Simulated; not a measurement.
Reactions of AlBrClHO (`[OH][Al]([Cl])[Br]`).

Isolated molecules relaxed with PBE0-D4/def2-TZVP; ΔE leaves out vibrations. CCSD(T)/CBS adds triple-zeta CCSD(T) − MP2 to the extrapolated MP2 energy (def2 sets, frozen cores). This one scheme is used for every species, atoms too. Functionals use def2-TZVPP. No spin–orbit coupling; open shells (•) take unrestricted orbitals. Spin–orbit coupling would lower the free atoms: a little for Al, Cl, O; clearly for Br. Elements past krypton have def2 core potentials. Bonds to Br, Sn are less sure, by a few kJ/mol each and by 10 to 20 or more in all where they break to atoms, as the def2 sets lack core-valence functions. Scalar relativity is left out up to krypton. One conformer a species, not always the lowest.

```csv
reaction,HF/CBS(def2) (eV),B2PLYP (eV),PBE0-D4 (eV),CCSD/CBS(def2) (eV),CCSD(T)/CBS(def2) (eV)
`[OH][Al]([Cl])[Br]` + HCl → `[OH][Al]([Cl])[Cl]` + HBr,-0.01,-0.02,0.01,0.01,0.01
`[OH][Al]([Cl])[Br]` + H–F → `[OH][Al]([F])[Cl]` + HBr,-0.29,-0.28,-0.14,-0.20,-0.19
`[OH][Al]([Cl])[Br]` → Al• + Br• + Cl• + H• + O•,13.27,17.71,17.80,17.90,18.24
`[OH][Al]([Cl])[Br]` + `CC(F)F` → `[OH][Al]([F])[Br]` + `CC(F)Cl`,0.06,-0.09,-0.02,-0.11,-0.13
`[OH][Al]([Cl])[Br]` + HCl → `[Cl][Al]([Cl])[Br]` + H₂O,-0.20,-0.17,-0.26,-0.23,-0.24
`[OH][Al]([Cl])[Br]` + `BS` → `[SH][Al]([Cl])[Br]` + `BO`,-0.26,-0.21,-0.27,-0.23,-0.23
`[OH][Al]([Cl])[Br]` + H₂S → `[OH][Al]([SH])[Cl]` + HBr,0.57,0.46,0.43,0.49,0.47
`[OH][Al]([Cl])[Br]` → `[Cl][Al][Br]`• + `[OH]`•,4.14,5.50,5.35,5.60,5.69
`[OH][Al]([Cl])[Br]` + `C[N](C)[Sn][OH]` → `[OH][Al]([OH])[Br]` + `C[N](C)[Sn][Cl]`,-0.67,-0.63,-0.62,-0.61,-0.60
```

Largest T1 diagnostic: 0.018, for Al•.

Wall-clock times of runs on species here (2 to 12 atoms): PBE0-D4/def2-TZVPP single point (21 runs), 0.15 to 8.6 s each; PBE0-D4/def2-TZVP vibrational analysis (21 runs), 0.8 s to 4.2 min each. They ran on 2 to 4 threads of various AMD EPYC and Arm Neoverse processors (where recorded). Some hosts were shared, and the program was a development build.
